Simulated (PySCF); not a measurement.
Isomers of C4H5F3O2, one GFN2-xTB conformer each. Single-point energies are computed at PBE0/pcSseg-1 (PySCF, gas phase, no added dispersion term), electronic only.

```tsv
SMILES	GFN2-xTB relative energy (kJ/mol)
CC(=O)OCC(F)(F)F	0.0
CCOC(=O)C(F)(F)F	36.5
F[C@H]1OCCOC1(F)F	10.8
O=CCCOC(F)(F)F	51.4
FC(F)(F)[C@H]1COCO1	28.9
```

Conformers: `[CH3:1][C:2](=[O:3])[O:4][CH2:5][C:6]([F:7])([F:8])[F:9]` with C1–C2–O4–C5 176°, C2–O4–C5–C6 -106°; `[CH3:1][CH2:2][O:3][C:4](=[O:5])[C:6]([F:7])([F:8])[F:9]` with C1–C2–O3–C4 81°, C2–O3–C4–O5 1°; `[F:1][C@H:2]1[O:3][CH2:4][CH2:5][O:6][C:7]1([F:8])[F:9]` with F1–C2–O3–C4 68°, C2–O3–C4–C5 58°, O3–C4–C5–O6 -58°, C4–C5–O6–C7 54°; `[O:1]=[CH:2][CH2:3][CH2:4][O:5][C:6]([F:7])([F:8])[F:9]` with O1–C2–C3–C4 0°, C2–C3–C4–O5 180°, C3–C4–O5–C6 180°; `[F:1][C:2]([F:3])([F:4])[C@H:5]1[CH2:6][O:7][CH2:8][O:9]1` with C2–C5–C6–O7 129°, C5–C6–O7–C8 -29°, C6–O7–C8–O9 39°, O7–C8–O9–C5 -33°.

Problem. What does PBE0/pcSseg-1 give for the same structures?

Solution. 
| SMILES | PBE0/pcSseg-1 E (Eh) | PBE0/pcSseg-1 (kJ/mol) | GFN2-xTB (kJ/mol) | point group |
| --- | --- | --- | --- | --- |
| CC(=O)OCC(F)(F)F | -604.76620 | 0.0 | 0.0 | C1 |
| CCOC(=O)C(F)(F)F | -604.75161 | 38.3 | 36.5 | C1 |
| O=CCCOC(F)(F)F | -604.74025 | 68.1 | 51.4 | Cs |
| F[C@H]1OCCOC1(F)F | -604.73254 | 88.4 | 10.8 | C1 |
| FC(F)(F)[C@H]1COCO1 | -604.72909 | 97.4 | 28.9 | C1 |

Both levels put the same isomer lowest; measured from each level's own lowest isomer, the values differ by up to 77.6 kJ/mol (F[C@H]1OCCOC1(F)F: 10.8 against 88.4). As drawn, the lowest has a C=O bond and a C(=O)–O unit, which the highest lacks. Neighbours about 10 kJ/mol apart or less (F[C@H]1OCCOC1(F)F and FC(F)(F)[C@H]1COCO1) can change places with a better method, another conformer or zero-point energy.

Problem. Which frontier levels, dipoles and rotational constants go with these structures?

Solution. 
```tsv
SMILES	HOMO (eV, PBE0/pcSseg-1)	LUMO (eV)	dipole (D)	A, B, C (MHz)
CC(=O)OCC(F)(F)F	-8.57	-0.11	2.41	3386, 944.6, 890.1
CCOC(=O)C(F)(F)F	-8.95	-0.81	3.43	3165, 994.9, 935.3
O=CCCOC(F)(F)F	-8.07	-1.10	3.03	4068, 713.4, 683.3
F[C@H]1OCCOC1(F)F	-8.42	1.34	3.19	2254, 1787, 1377
FC(F)(F)[C@H]1COCO1	-8.15	1.23	1.37	3172, 1260, 1132
```

Cost: 5 timed runs behind this (PBE0/pcSseg-1 NMR shielding; inputs of 14 atoms) needed 27 s to 2 min of wall time each (median 38 s), on one thread of Arm Neoverse N1 or Intel Xeon Platinum 8488C (where recorded). Some hosts were shared, so the times are rough.
